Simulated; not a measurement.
Basis sets compared for trans-[CrCl2(acac)2]2- (C10H14Cl2CrO4²⁻). Charge -2, multiplicity 5. Geometry r2SCAN-D4/def2-SVP. The program on 2 threads of AMD EPYC 7R13 on a shared host and a share (18 GiB) of an NVIDIA H100 80GB HBM3; times are rough, and most runs start from earlier orbitals.

Cartesian coordinates in Å:
```
Cr -0.002 0.002 0.008
Cl 0.508 -0.299 -2.305
Cl -0.513 0.302 2.322
O -0.494 -1.903 0.148
C -1.659 -2.413 -0.045
C -1.719 -3.914 0.129
C -2.821 -1.699 -0.396
C -2.855 -0.303 -0.585
C -4.151 0.377 -0.961
O -1.852 0.495 -0.464
H -2.729 -4.323 -0.035
H -1.014 -4.407 -0.570
H -1.380 -4.191 1.147
H -3.753 -2.261 -0.532
H -4.992 -0.330 -1.061
H -4.029 0.926 -1.916
H -4.415 1.141 -0.203
O 0.490 1.907 -0.130
C 1.658 2.415 0.053
C 1.722 3.913 -0.137
C 2.821 1.699 0.398
C 2.853 0.304 0.590
C 4.150 -0.379 0.957
O 1.847 -0.492 0.481
H 2.732 4.323 0.032
H 1.394 4.182 -1.161
H 1.013 4.414 0.551
H 3.755 2.259 0.522
H 4.995 0.326 1.044
H 4.403 -1.149 0.201
H 4.037 -0.921 1.917
```

Single mean-field runs in def2-TZVP are fitted with def2-universal-jkfit. A multiply charged anion in the gas phase is held together partly by the finite basis. At PBE-D4/def2-SVP, PBE-D4/def2-TZVP, PBE0-D4/def2-SVP, PBE0-D4/def2-TZVP the highest occupied level of the charge -2 quintet lies above zero (up to 5.33 eV). It is a level of α spin, whose loss leaves a quartet; that state wasn't run at this geometry and level. The electron is either unbound and held by the finite basis, or the level is raised by self-interaction error. At PBE-D4/def2-TZVP the gap within one spin of the charge -2 quintet nearly closes, so an electron or hole may be smeared out by delocalisation error. At PBE0-D4/def2-TZVP a triplet of charge -2 lies 0.44 eV below the quintet, each at its own geometry. That triplet is doubtful there (⟨S²⟩ 2.71, where a pure state has 2.00).

| level | functions | energy (Eh) | HOMO (eV) | LUMO (eV) | wall time |
| --- | --- | --- | --- | --- | --- |
| PBE-D4/def2-SVP | 333 | -2653.1441 | 5.33 | 5.12 | 5.5 s |
| PBE0-D4/def2-SVP | 333 | -2653.2523 | 4.85 | 5.64 | 4 s |

Problem. Estimate the rows for PBE-D4/def2-TZVP, PBE0-D4/def2-TZVP.

Solution. 
```
            level  functions  energy (Eh)  HOMO (eV)  LUMO (eV)  wall time
 PBE-D4/def2-TZVP        637   -2654.4043       4.90       4.69      6.5 s
PBE0-D4/def2-TZVP        637   -2654.4966       4.49       5.25      4.7 s
```
